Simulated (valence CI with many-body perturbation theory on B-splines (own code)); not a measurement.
The numbers below are computed, except where a source is named.
# Energy levels of Cf⁵⁸⁺

Method: configuration interaction combined with many-body perturbation theory (CI+MBPT): four valence electrons over a frozen Dirac-Fock core [Kr], a basis of 9 s, 9 p, 10 d, 8 f, 5 g, 3 h, 1 i functions for each j, with the one-electron correlation potential Σ1, the two-electron term Σ2, the three-electron term Σ3, Breit, model QED; selected CI, second order for the rest (own B-spline code, finite nucleus).

No measured spectrum was set against this ion. As an estimate, large intervals hold to a few tenths of a per cent, small ones and those within an open d or f shell to about a per cent. The list stops below the first excitations out of the core. Only levels of the ground parity were solved; by the run's estimate the other parity begins above the list, which can be wrong where configurations are misplaced.

Levels 1 to 19 of 19, with energies above the lowest level, (4d3/2^4) J=0. "Leading %" is the weight of the configuration and term that name the level; weights of strongly mixed levels are sums over their largest components and can fall short. In the jj column 3d3/2^4 stands for four electrons in 3d with j = 3/2.

```
No.  Configuration  Term  J  E (cm⁻¹)  Leading %               Leading jj      g  Second component
  1            4d4    3P  0         0         61          4d3/2^4 (100 %)              22 % 4d4 5D
  2            4d4    5D  1    606550         53    4d3/2^3 4d5/2 (100 %)  1.493       47 % 4d4 3P
  3            4d4    3F  4    665870         27    4d3/2^3 4d5/2 (100 %)  1.050       27 % 4d4 1G
  4            4d4    5D  2    682670         23     4d3/2^3 4d5/2 (99 %)  1.170       21 % 4d4 1D
  5            4d4    3F  3    696050         32     4d3/2^3 4d5/2 (99 %)  1.090       20 % 4d4 3G
  6            4d4    5D  2   1251700         61   4d3/2^2 4d5/2^2 (99 %)  1.345       15 % 4d4 3P
  7            4d4    5D  0   1254700         68   4d3/2^2 4d5/2^2 (99 %)              24 % 4d4 1S
  8            4d4    3H  4   1271500         41  4d3/2^2 4d5/2^2 (100 %)  1.131       31 % 4d4 5D
  9            4d4    5D  3   1278200         47   4d3/2^2 4d5/2^2 (99 %)  1.195       26 % 4d4 3G
 10            4d4    3H  5   1297300         65  4d3/2^2 4d5/2^2 (100 %)  1.082       35 % 4d4 3G
 11            4d4    1I  6   1314100         57  4d3/2^2 4d5/2^2 (100 %)  1.063       43 % 4d4 3H
 12            4d4    3D  1   1321400         47   4d3/2^2 4d5/2^2 (99 %)  1.024       37 % 4d4 3P
 13            4d4    3F  3   1331900         45   4d3/2^2 4d5/2^2 (99 %)  1.039       24 % 4d4 3G
 14            4d4    3G  4   1340000         50   4d3/2^2 4d5/2^2 (99 %)  1.032       42 % 4d4 1G
 15            4d4    3F  2   1346700         34   4d3/2^2 4d5/2^2 (99 %)  1.063       29 % 4d4 3P
 16            4d4    3F  2   1405100         55   4d3/2^2 4d5/2^2 (99 %)  0.956       27 % 4d4 3P
 17            4d4    3F  4   1428200         64   4d3/2^2 4d5/2^2 (99 %)  1.168       31 % 4d4 1G
 18            4d4    1D  2   1490500         53   4d3/2^2 4d5/2^2 (98 %)  1.078       22 % 4d4 3P
 19            4d4    1S  0   1572900         59   4d3/2^2 4d5/2^2 (97 %)              40 % 4d4 3P
```

The ionisation energy to 4d3 2D_3/2 of the next ion comes out as 3748.5 eV (NIST: 3747 ± 6 eV (theoretical)). All 19 levels together are meant to be complete up to 1641500 cm⁻¹.

Timing: the calculation behind this needed 2 min on one thread of Intel Xeon Platinum 8488C (Sapphire Rapids). The host was shared with other jobs.
